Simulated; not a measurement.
All-electron atom: the americium ion Am28+ in [Kr] 4d10 4f14 5s2 5p5. Calculated with a radial shooting solver on a logarithmic mesh with Libxc functionals: scalar-relativistic Kohn-Sham, LDA (Slater exchange, VWN5 correlation), spin-polarised, spherical densities, finite nucleus; open shells are filled with parallel spins first (spin-orbit coupling, left out, can overturn this in heavy ions); Fermi nuclear charge, rms radius 5.9048 fm.

Unscreened Slater integrals over Kohn-Sham orbitals (cm^-1). They are taken over the spin-up orbitals.

\begin{tabular}{lr}
integral & value \\ \hline
F0(5p,5p) & 305460 \\
F2(5p,5p) & 164660 \\
F0(5p,5s) & 317980 \\
G1(5p,5s) & 211300 \\
F0(5p,4f) & 372700 \\
F2(5p,4f) & 123190 \\
G2(5p,4f) & 37598 \\
G4(5p,4f) & 35341 \\
F0(5s,5s) & 333140 \\
F0(5s,4f) & 399240 \\
G3(5s,4f) & 46634 \\
F0(4f,4f) & 611440 \\
F2(4f,4f) & 318690 \\
F4(4f,4f) & 206610 \\
F6(4f,4f) & 150710 \\
\end{tabular}

Derived for the open shells (J is the average intra-shell exchange parameter used in DFT+U). 5p: J = F2/5 = 32930 cm^-1.

Time and hardware: the run behind this needed 0.23 s on one thread (processor not recorded).
